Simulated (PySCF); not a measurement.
# Finite-field polarisability of Nb²⁺ (niobium, charge +2)

[Kr] 4d3, high-spin 4F determinant. All numbers are calculated (PySCF 2.14, scalar relativity through the core potential, in aug-cc-pVDZ-PP with ECP28MDF (5s5p4d2f, 54 functions)). Frozen: 4s2 4p6. Energy changes in a uniform field (μhartree):

```tsv
axis	F (au)	HF	MP2	CCSD	CCSD(T)
x	0.0044	-100.759	-102.403	-103.522	-103.568
x	0.0088	-403.130	-409.711	-414.191	-414.375
y	0.0044	-100.759	-102.403	-103.522	-103.568
y	0.0088	-403.130	-409.711	-414.191	-414.375
z	0.0044	-100.759	-102.403	-103.522	-103.568
z	0.0088	-403.130	-409.711	-414.191	-414.375
```

(1) Derive α along x at CCSD(T) from the two fields.

(2) And the mean polarisability at each level?

A double-zeta set is small for polarisabilities.

## Answers

(1) With ΔE = −αF²/2 − γF⁴/24, α = −(16 ΔE(F) − ΔE(2F))/(6F²) = 10.70 bohr³.

(2) HF 10.41, MP2 10.58, CCSD 10.69, CCSD(T) 10.70 bohr³.
